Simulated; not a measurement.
The seaborgium ion Sg0.75+, configuration [Rn] 5f14 6d(up 2, down 2) 7s(up 1, down 0.25) (fractional occupations, a model configuration). All-electron calculation, scalar-relativistic Kohn-Sham, LDA (Slater exchange, Perdew-Wang correlation), spin-polarised, spherical densities, point nucleus. Program: a radial shooting solver on a logarithmic mesh with Libxc functionals.

Unscreened Slater integrals over Kohn-Sham orbitals (eV). They are taken over the spin-up orbitals.

F0(6d,6d): 11.020
F2(6d,6d): 5.6963
F4(6d,6d): 3.7378
F0(6d,7s): 9.4714
G2(6d,7s): 3.7590
F0(6d,5f): 14.104
F2(6d,5f): 3.8724
F4(6d,5f): 1.8865
G1(6d,5f): 1.5531
G3(6d,5f): 1.2757
G5(6d,5f): 0.99367
F0(7s,7s): 8.6236
F0(7s,5f): 10.996
G3(7s,5f): 0.48314
F0(5f,5f): 28.571
F2(5f,5f): 14.361
F4(5f,5f): 9.4769
F6(5f,5f): 7.0015

Derived for the open shells (J is the average intra-shell exchange parameter used in DFT+U). 6d: Racah B = F2/49 - 5 F4/441 = 0.07387 eV, C = 35 F4/441 = 0.2967 eV, C/B = 4.02, F4/F2 = 0.656, J = (F2 + F4)/14 = 0.6739 eV.

Run time: the calculation behind this needed 0.54 s on one thread (processor not recorded).
